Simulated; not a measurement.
`[CH3][Ti]([CH3])([Cl])[Cl]` + HCl → `[CH3][Ti]([Cl])([Cl])[Cl]` + CH₄ at 400 K and 1 bar (ligand exchange at a Ti–C bond).

Calculated with an electronic-structure code (gas phase, PBE0-D4/def2-TZVP geometries, no zero-point term in ΔE). CCSD(T)/CBS is the MP2 limit (def2-TZVPP, def2-QZVPP) plus CCSD(T) − MP2 in def2-TZVPP, frozen cores. This one scheme is used for every species. For Ti outer-core shells are correlated without core-valence functions, which leaves a few kJ/mol of doubt a bond. Scalar relativity is left out up to krypton.

```csv
species,CCSD(T)/CBS energy (Eh),H − E (kJ/mol),S (J/(mol·K))
`[CH3][Ti]([CH3])([Cl])[Cl]`,-1848.31982,229.7,440.4
HCl,-460.38127,29.6,195.4
`[CH3][Ti]([Cl])([Cl])[Cl]`,-2268.31189,138.6,411.3
CH₄,-40.46206,131.3,197.2
```

H − E and S are ideal-gas, rigid-rotor, harmonic terms from PBE0-D4/def2-TZVP. 1 Eh = 2625.50 kJ/mol, R = 8.31446 J/(mol·K).

Task: By hand: ΔE, ΔH, ΔS and ΔG.

Result: ΔE = (-2268.31189) + (-40.46206) − (-1848.31982) − (-460.38127) = -0.07286 Eh = -191.3 kJ/mol. Δ(H − E) = 138.6 + 131.3 − 229.7 − 29.6 = 10.6, so ΔH = -180.7 kJ/mol. ΔS = 411.3 + 197.2 − 440.4 − 195.4 = -27.3 J/(mol·K). ΔG = -180.7 − 400 × (-27.3)/1000 = -169.8 kJ/mol.

Task: By hand: the equilibrium constant, and the temperature at which ΔG would vanish if ΔH and ΔS stayed fixed.

Result: log₁₀ K = −ΔG/(RT ln 10) = 22.2. ΔG = 0 at ΔH/ΔS = 6619 K, far beyond where these terms or the molecules hold.

ΔH outweighs TΔS. A doubt of 5 kJ/mol in ΔE shifts log₁₀ K by 0.7 here. These are equilibria of isolated gas molecules and say nothing of rates. Largest T1 diagnostic: 0.022 (customary marks: 0.02 for closed shells, 0.045 for open ones).

Wall times of runs on species here (2 to 11 atoms): PBE0-D4/def2-TZVPP single point (4 runs), 0.2 to 4.3 s each on 2 to 4 threads; PBE0-D4/def2-TZVP relaxation (4 runs), 0.65 to 22 s each on 2 to 4 threads; MP2/def2-QZVPP single point (2 runs), 21 s each on 4 threads; CCSD(T)/def2-TZVPP single point (4 runs), 0.25 s to 3.8 min each on 2 to 4 threads. They ran on AMD EPYC 7R43 or Intel Xeon 6975P-C (where recorded). Some hosts were shared, and the program was a development build.
